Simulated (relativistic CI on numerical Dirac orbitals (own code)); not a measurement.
# One change at a time: Es79+

Base calculation: Dirac-Coulomb-Breit CI, KLI orbitals optimised for each configuration, model QED (radiative potential, 1s self-energy scaled to tabulated hydrogen-like ionisation energies), unscaled Slater integrals.

CI space (outside the closed core [Ne]): 3s²3p⁶3d², 3s²3p⁵3d³, 3s3p⁶3d³, 3s²3p⁶3d4s, 3s²3p⁶3d4p, 3s²3p⁶3d4d, 3s²3p⁵3d²4s, 3s²3p⁶3d4f, 3s²3p⁵3d²4p, 3s²3p⁶4s², 3s²3p⁵3d²4d, 3s²3p⁶4s4p, 3s3p⁶3d²4s, 3s²3p⁶3d5s, 3s²3p⁶3d5p, 3s3p⁶3d²4p, 3s²3p⁶4p4d, 3s²3p⁶3d5d, 3s²3p⁶3d5f, 3s²3p⁶3d5g, 3s3p⁶3d4s4p, 3p⁶3d⁴, 3p⁵3d⁵, 3p⁵3d⁴4s, 3p⁶3d³4s, 3p⁵3d³4s², 3s²3p⁶4s4d, 3s²3p⁵4s²4d, 3s²3p⁶4p², 3s²3p⁵4s4p², 3s3p⁶3d4s², 3s3p⁶4s²4p, 3s3p⁶4s²4d. Double excitations out of closed p, d and f shells are left out; levels of such configurations are missing from the list, as are those of other unlisted configurations, and high levels can miss mixing partners. These lack a partner that the ground configuration has and come out too high: 3s²3p⁵3d²4p, 3s²3p⁵3d²4d.

The lowest level and the first level of each name with at least 55 % of one term (blank where a level has no safe partner in the second run):

```json
{"Level": "3s²3p⁶3d² ³F2", "Base (eV)": "0.000", "Shift (eV)": "0.000"}
{"Level": "3s²3p⁶3d² ³P0", "Base (eV)": "37.228", "Shift (eV)": "+0.218"}
{"Level": "3s²3p⁶3d² ³F3", "Base (eV)": "288.373", "Shift (eV)": "-0.103"}
{"Level": "3s²3p⁶3d² ¹G4", "Base (eV)": "308.226", "Shift (eV)": "-0.107"}
{"Level": "3s²3p⁶3d² ³P1", "Base (eV)": "312.467", "Shift (eV)": "-0.064"}
{"Level": "3s²3p⁶3d² ³F4", "Base (eV)": "588.124", "Shift (eV)": "-0.180"}
{"Level": "3s²3p⁶3d² ¹S0", "Base (eV)": "638.069", "Shift (eV)": "+0.066"}
{"Level": "3s²3p⁵3d³ ³I°7", "Base (eV)": "988.142", "Shift (eV)": "-0.743"}
```

At this charge energies of transitions that change n are usually good to better than 1 %, and those within a shell (Δn = 0) to a few per cent.

Question: One thing was changed in a second run, which moved the levels as shown. Which?
A. only the first configuration
B. only the first 3 configurations
C. QED terms removed
D. Breit term removed

Answer: B. Only the first 3 configurations. With fewer configurations the levels that remain lose their mixing partners.

LS names give the leading component of a level, which can be under half, so a name can repeat, a term be missing and a line seem to break the LS rules.

Timing: of two timed runs behind this, the shorter took 0.3 s of wall time and the longer 4.9 s, on one thread of Intel Xeon Platinum 8259CL (Skylake/Cascade Lake). The hosts were shared, so the times are rough.
